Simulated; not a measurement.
Coulomb parameter of the 5f shell of the americium ion Am2+ in the model configuration [Rn] 5f6 7s1, as a second difference U = [E(n + 0.5) + E(n - 0.5) - 2 E(n)] / (0.5)^2 with all orbitals relaxed. "Bare": the charge of the atom changes with n. "Screened": the 7s shell takes up the change at fixed total charge, which measures U(5f,5f) + U(7s,7s) - 2 U(5f,7s). Calculated with a radial shooting solver on a logarithmic mesh with Libxc functionals: Dirac Kohn-Sham, PBE, spin-unpolarised, spherical densities, point nucleus; open shells are shared between the two j in proportion to 2j + 1.

case              configuration  E - E(n) (eV)
start              [Rn] 5f6 7s1          0.000
bare +0.5        [Rn] 5f6.5 7s1         -8.883
bare -0.5        [Rn] 5f5.5 7s1         12.224
screened +0.5  [Rn] 5f6.5 7s0.5         -1.836
screened -0.5  [Rn] 5f5.5 7s1.5          2.790

U(bare) = 13.363 eV, U(screened by 7s) = 3.819 eV.

Timing: 5 timed runs behind this took 0.29 to 0.3 s of wall time each (median 0.3 s), on one thread (processor not recorded).
